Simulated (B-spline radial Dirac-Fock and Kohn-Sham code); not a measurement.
**The M5-N45N45 Auger spectrum of Md⁴⁷⁺**

System: mendelevium as Md⁴⁷⁺ in the configuration [Kr] 4d10 4f8.

Input of the calculation (task.json; shells as n, l, electrons):

```json
{"items": [{
  "Z": 101,
  "q": 47,
  "cfg": [[1, 0, 2], [2, 0, 2], [2, 1, 6], [3, 0, 2], [3, 1, 6], [3, 2, 10], [4, 0, 2], [4, 1, 6], [4, 2, 10], [4, 3, 8]],
  "A": 258,
  "rrms": 5.8921,
  "do": ["binding", "quiet", "double"]
}]}
```

Run with: `python xray_run.py task.json out`

Level of theory: multi-electron Dirac-Fock with separately optimised hole states, Breit and Lamb-shift corrections added in first order; a radial finite-basis atomic code. The two-hole levels come from diagonalising the Coulomb interaction among the jj configurations; intensities are independent-particle Coulomb rates. Kinetic energies are from the vacuum level. Electron correlation is not included. Open outer shells are spectators and are not coupled to the holes.

| kinetic energy (eV) | J | leading jj holes (weight) | leading LS term (weight) |
| --- | --- | --- | --- |
| 648.8 | 0 | N4N4 (1.00) | ³P0 (0.54) |
| 663.2 | 2 | N4N4 (1.00) | ³F2 (0.63) |
| 738.1 | 4 | N4N5 (1.00) | ¹G4 (0.84) |
| 739.0 | 1 | N4N5 (1.00) | ³P1 (1.00) |
| 741.5 | 2 | N4N5 (1.00) | ³P2 (0.51) |
| 747.3 | 3 | N4N5 (1.00) | ³F3 (1.00) |
| 809.1 | 0 | N5N5 (1.00) | ¹S0 (0.54) |
| 821.4 | 2 | N5N5 (1.00) | ¹D2 (0.48) |
| 826.5 | 4 | N5N5 (1.00) | ³F4 (0.84) |

The intensity is shared as follows: 826.5 eV 26.8 %, 738.1 eV 21.2 %, 821.4 eV 19.0 %, 747.3 eV 10.3 %, 741.5 eV 9.9 %, 739.0 eV 6.4 %, 809.1 eV 5.7 %, 663.2 eV 0.5 %, 648.8 eV 0.2 %.

The strongest line, by its leading LS label ³F4, lies at 826.5 eV. The mean weight of the leading component is 1.00 in jj and 0.71 in LS coupling, so jj labels describe these levels better.
